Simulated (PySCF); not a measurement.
## A survey of ²⁹Si NMR shifts

Level of theory: geometry: GFN2-xTB, PBE0/pcSseg-1 with gauge-including orbitals, in PySCF (relativity neglected, equivalent nuclei averaged, isolated molecule, one conformer).

Shieldings were converted by a linear fit to measured shifts: ²⁹Si (scatter 8.9 ppm rms, 25.8 ppm with the 6 outliers that the fit left out vs TMS, solution or neat liquid). Occasional misses reach two or three times the rms, and more in compound classes unlike the fitted ones.

Question: Give the ²⁹Si shifts of `N[Si@@H]1COC[Si@@H](O)N1`, `N[Si@@H]1COCO[SiH2]N1`, `c1ccc([C@@H]2CC[SiH2]2)nc1`, `C#C[C@@]1(Cl)[SiH2][SiH2]C[C@H]1F`.

Answer: 
```csv
compound,environment,δ (ppm)
[NH2:1][Si@@H:2]1[CH2:3][O:4][CH2:5][Si@@H:6]([OH:7])[NH:8]1,"Si2: silicon bonded to C, 2 N, H, in a 6-membered ring",-33.0
[NH2:1][Si@@H:2]1[CH2:3][O:4][CH2:5][Si@@H:6]([OH:7])[NH:8]1,"Si6: silicon bonded to C, N, O, H, in a 6-membered ring",-33.1
[NH2:1][Si@@H:2]1[CH2:3][O:4][CH2:5][O:6][SiH2:7][NH:8]1,"Si2: silicon bonded to C, 2 N, H, in a 7-membered ring",-24.9
[NH2:1][Si@@H:2]1[CH2:3][O:4][CH2:5][O:6][SiH2:7][NH:8]1,"Si7: silicon bonded to N, O, 2 H, in a 7-membered ring",-34.2
c1ccc([C@@H]2CC[SiH2]2)nc1,"silicon bonded to 2 C, 2 H, in a 4-membered ring",-23.4
[CH:1]#[C:2][C@@:3]1([Cl:4])[SiH2:5][SiH2:6][CH2:7][C@H:8]1[F:9],"Si5: silicon bonded to C, Si, 2 H, in a 5-membered ring",-39.8
[CH:1]#[C:2][C@@:3]1([Cl:4])[SiH2:5][SiH2:6][CH2:7][C@H:8]1[F:9],"Si6: silicon bonded to C, Si, 2 H, in a 5-membered ring",-65.5
```

Question: Order these by ²⁹Si shift, lowest first.
A. C=C1C[C@](C#N)(C(=C)C)[SiH2]1
B. C#CC[Si@H]1C[C@H](CC#N)C1
C. CCC(=O)OC[Si@@H](F)OC

Answer: C (-46.2 ppm, silicon bonded to C, F, O, H), A (-24.1 ppm, silicon bonded to 2 C, 2 H, in a 4-membered ring), B (-13.3 ppm, silicon bonded to 3 C, H, in a 4-membered ring).

Time and hardware: 7 timed runs behind this (PBE0/pcSseg-1 NMR shielding; inputs of 17 to 21 atoms) took 49 s to 2.8 min of wall time each (median 96 s), on one thread of various Arm Neoverse and Intel Xeon processors. The hosts were shared, so the times are rough.
